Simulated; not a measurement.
Q: The mean radii <r> (bohr) of the occupied orbitals of an atom or ion are listed with their occupations. Method: Dirac Kohn-Sham, PBE, spin-unpolarised, spherical densities, point nucleus; computed with a radial shooting solver on a logarithmic mesh with Libxc functionals.

orbital  occ.      <r>
1s1/2       2  0.01364
2s1/2       2  0.05643
2p1/2       2  0.04572
2p3/2       4  0.05592
3s1/2       2   0.1452
3p1/2       2   0.1363
3p3/2       4   0.1537
3d3/2       4   0.1322
3d5/2       6   0.1374
4s1/2       2   0.2917
4p1/2       2   0.2868
4p3/2       4   0.3121
4d3/2     0.4   0.2983
4d5/2     0.6   0.3052

Name the element and its charge. Open shells, if any, are shared by 2j + 1.

A: Z = 92, uranium, charge +55: U55+ in [Kr] 4d1. The 1s radius gives Z: for a bare nucleus <r> = (2 gamma + 1)/(2Z) with gamma = sqrt(1 - (Z/c)^2), 0.01349 bohr for Z = 92, and screening makes it slightly larger (0.01364 here). The occupations add up to 37, and the charge is Z minus that.

The calculation behind this needed 0.1 s of wall time on one thread (processor not recorded).
